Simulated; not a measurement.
The numbers below are computed, except where a source is named.
Ionisation ladder of californium, from Cf to Cf21+. Each ion is in the ground configuration listed by NIST, and IE = E(next ion) - E(this ion). Code: a radial shooting solver on a logarithmic mesh with Libxc functionals. Model: Dirac Kohn-Sham, PBE, spin-unpolarised, spherical densities, point nucleus; open shells are shared between the two j in proportion to 2j + 1.

| species | configuration | E (hartree) | IE, Delta-SCF (eV) | IE, NIST (eV) | kind | error (eV) |
|---|---|---|---|---|---|---|
| Cf | [Rn] 5f10 7s2 | -33109.1706 | 6.616 | 6.282 | exp. | +0.334 |
| Cf+ | [Rn] 5f10 7s1 | -33108.9275 | 12.343 | 12.0 | semi-emp. | +0.343 |
| Cf2+ | [Rn] 5f10 | -33108.4739 | 25.188 | 22.4 | semi-emp. | +2.788 |
| Cf3+ | [Rn] 5f9 | -33107.5483 | 40.424 | 37.7 | semi-emp. | +2.724 |
| Cf4+ | [Rn] 5f8 | -33106.0627 | 57.080 | 52 | theory | +5.180 |
| Cf5+ | [Rn] 5f7 | -33103.9651 | 74.938 | 75 | theory | -0.062 |
| Cf6+ | [Rn] 5f6 | -33101.2111 | 93.857 | 91 | theory | +2.857 |
| Cf7+ | [Rn] 5f5 | -33097.7619 | 113.74 | 113 | theory | +0.8 |
| Cf8+ | [Rn] 5f4 | -33093.5822 | 161.97 | 133 | theory | +29.0 |
| Cf9+ | [Hg] 5f7 6p2 | -33087.6299 | 142.03 | 152 | theory | -10.0 |
| Cf10+ | [Hg] 5f6 6p2 | -33082.4103 | 163.48 | 178 | theory | -14.5 |
| Cf11+ | [Hg] 5f5 6p2 | -33076.4024 | 185.74 | 201 | theory | -15.3 |
| Cf12+ | [Hg] 5f4 6p2 | -33069.5768 | 208.75 | 225 | theory | -16.3 |
| Cf13+ | [Hg] 5f3 6p2 | -33061.9055 | 224.37 | 247 | theory | -22.6 |
| Cf14+ | [Hg] 5f3 6p1 | -33053.6600 | 241.89 | 265 | theory | -23.1 |
| Cf15+ | [Hg] 5f3 | -33044.7706 | 272.91 | 286 | theory | -13.1 |
| Cf16+ | [Hg] 5f2 | -33034.7413 | 298.28 | 310 | theory | -11.7 |
| Cf17+ | [Hg] 5f1 | -33023.7795 | 324.29 | 334 | theory | -9.7 |
| Cf18+ | [Hg] | -33011.8619 | 374.55 | 368 | theory | +6.5 |
| Cf19+ | [Xe] 4f14 5d10 6s1 | -32998.0976 | 395.67 | 390 | theory | +5.7 |
| Cf20+ | [Xe] 4f14 5d10 | -32983.5568 | 542.71 | 536 | theory | +6.7 |
| Cf21+ | [Xe] 4f14 5d9 | -32963.6125 | 574.03 | 566 | theory | +8.0 |

Reference values: NIST Atomic Spectra Database (exp. = measured, semi-emp. = semi-empirical, theory = theoretical value adopted there). Errors are taken from the NIST values before rounding. The ionisation energy per charge of the ion left behind rises most, in proportion, at Cf2+ ([Rn] 5f10), from 6.171 to 8.396 eV. Against the entries that are not theoretical the mean signed error is +7.0 % and the largest +12.4 %. Spin polarisation and multiplet splitting are left out, so open shells lie too high by an amount that depends on their filling. Sharing an open shell by 2j + 1 raises it above the true ground level by a part of the spin-orbit splitting, which enters the differences from NIST. Where the value falls from one ion to the next, the NIST configurations are not the lowest of this model.

Beside tabulated values, note that spin-unpolarised runs miss the spin-polarisation part of the exchange energy of open shells.

Timing: 23 timed runs behind this took 0.16 to 0.23 s of wall time each (median 0.2 s), on one thread (processor not recorded).
